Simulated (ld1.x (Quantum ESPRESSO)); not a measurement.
# PBE TM dataset for Lu, scalar-relativistic all-electron reference.

Lu (Z = 71), norm-conserving Troullier–Martins (Kleinman–Bylander form), made with ld1.x (Quantum ESPRESSO) 7.5 (PBE, scalar-relativistic). Core [Kr] 4d10 5s2, reference 4f14 5p6 5d1 6s0.5 6p0 (charge +1.5). Waves: 6s (bound): rc 2.20 bohr; 5p (bound): rc 1.90 bohr; 5d (bound): rc 2.00 bohr; 4f (bound): rc 0.55 bohr. Local part: all-electron potential smoothed inside 1.50 bohr (lloc = -1). Core correction: Bessel-smoothed model core inside 0.30 bohr.

All-electron outer shells of the reference configuration (PBE, scalar-relativistic, ld1.x):

| shell | level (eV) | outermost node (bohr) | outermost maximum (bohr) |
| --- | --- | --- | --- |
| 4d | -202.47 | 0.23 | 0.48 |
| 5s | -71.63 | 0.57 | 1.04 |
| 5p | -42.22 | 0.61 | 1.19 |
| 4f | -20.18 | – | 0.47 |
| 6s | -13.25 | 1.41 | 2.86 |
| 5d | -11.34 | 0.68 | 1.75 |
| 6p | -8.63 | 1.70 | 3.67 |

Question: Does the generator finish with these settings?

Answer: No. ld1.x (Quantum ESPRESSO) 7.5 stopped with "run_pseudo: Errors in PS-KS equation": the pseudo-atom solver did not find the valence states with the expected number of nodes, which is the usual sign of a ghost state.

Run time: the run behind this lasted 0.68 s of wall time on one thread (processor not recorded).
